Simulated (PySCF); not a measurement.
Spectrum to structure. Computed with TDDFT wB97X-D/def2-SVPD, vertical, gas phase, core orbitals frozen in the response (PySCF 2.14.0, density-fitted response routines). Geometries: PBE0-D3(BJ)/def2-SVP, one conformer each.

```tsv
state	λ (nm)	f
S1	232.0	0.471
S2	224.8	0.0000
S3	212.6	0.0000
S4	193.4	0.0000
S5	183.8	0.094
S6	178.0	0.0002
```

Orbital energies (eV): HOMO-3 -11.12, HOMO-2 -10.70, HOMO-1 -10.53, HOMO -9.52, LUMO -0.21, LUMO+1 1.63, LUMO+2 2.47.

Task: Which candidate is it? All have the formula C5H7BCl2.
A. `ClB(Cl)C=C1CCC1`
B. `C=C(C)/C=C/B(Cl)Cl`
C. `C=C(/C=C/C)B(Cl)Cl`
D. `C1(B(Cl)Cl)CC(=C)C1`

Result: A. Its S1 lies at 5.34 eV; the nearest of the others has S1 at 5.86 eV. S1 is HOMO→LUMO (98%). Löwdin shares by element: HOMO carbon 65% or more, boron 7% (atoms not listed hold the other 28%); LUMO carbon 37% or more, boron 27%, chlorine 10% or more (atoms not listed hold the other 26%). At the same level the other candidates give, for their lowest levels:
- `C=C(/C=C/C)B(Cl)Cl`: 274 nm (f 0.094); 216 nm (f 0.040); 215 nm (f 0.086); 210 nm (f 0.349); 186 nm (f 0.088); HOMO -8.63, LUMO -0.23 eV
- `C=C(C)/C=C/B(Cl)Cl`: 261 nm (f 0.703); 220 nm (f 0.000); 219 nm (f 0.000); 192 nm (f 0.071); 191 nm (f 0.000); HOMO -9.07, LUMO -0.76 eV
- `C=C1CC(B(Cl)Cl)C1`: 212 nm (f 0.002); 199 nm (f 0.003); 199 nm (f 0.005); 181 nm (f 0.386); 176 nm (f 0.015); HOMO -9.10, LUMO 0.43 eV

The values belong to the conformer `[Cl:1][B:2]([Cl:3])[CH:4]=[C:5]1[CH2:6][CH2:7][CH2:8]1`: Cl1–B2–C4–C5 180°.

Run times: 4 timed runs behind this (TDDFT wB97X-D/def2-SVPD; inputs of 15 atoms) needed 48 s to 1.9 min of wall time each, on one thread of Arm Neoverse V1 (where recorded). Some hosts were shared with other jobs, which can slow a run.
